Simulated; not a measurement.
Results of a calculation; reference values are marked as such.
Numerical settings for neutral moscovium, [Rn] 5f14 6d10 7s2 7p3. Code: a radial shooting solver on a logarithmic mesh with Libxc functionals. Model: scalar-relativistic Kohn-Sham, r2SCAN, spin-polarised, spherical densities, finite nucleus; open shells are filled with parallel spins first (spin-orbit coupling, left out, can overturn this in heavy ions); meta-GGA in the generalised Kohn-Sham scheme; Fermi nuclear charge, rms radius 6.1 fm (estimated from 0.836 A^(1/3) + 0.57 fm). The defaults (mesh step 0.008 in ln r, mesh end at 40 bohr or more with all orbitals vanishing there, Anderson mixing 0.5 over 9 steps, residual threshold near 1e-9 with the energy settled to 1e-9 hartree or 1e-11 of itself, here a cap of 58 iterations) give E = -50433.270 hartree and 7p at -5.137 eV in 11 iterations. Run on one thread of a shared host, so times are rough (Arm Neoverse N1): 0.43 s of CPU time, 0.43 s wall, 11 iterations on 2440 mesh points. Changes against that run (0 stands for a change within the tolerance of the run):

setting                    iterations  converged  E (mhartree)  e(7p) (meV)  CPU (s)
mesh step in ln r 0.02             11        yes        -0.144            0     0.19
mesh step in ln r 0.2               2         no      diverged            -     0.01
mesh step in ln r 0.12              2         no      diverged            -     0.02
mesh end (bohr) 12                 11        yes       +0.0379         +3.3      0.4
mesh end (bohr) 400                11        yes             0            0     0.43
residual threshold 0.01            11        yes             0            0     0.43
residual threshold 1e-16           58         no             0      -0.0257        1
mixing 2.5                         13        yes             0      -0.0348     0.52
linear mixing, mixing 0.5          22        yes      +0.00377      -0.0208     0.73
linear mixing, mixing 1            58         no     +1.34e+06    +5.15e+03      5.3
mixing history 20                  11        yes             0            0     0.43
iteration cap 8                     8         no       -0.0155       +0.798     0.32

No run marked as converged misses the energy by more than 1 mhartree. A mesh that ends early acts as a hard wall.
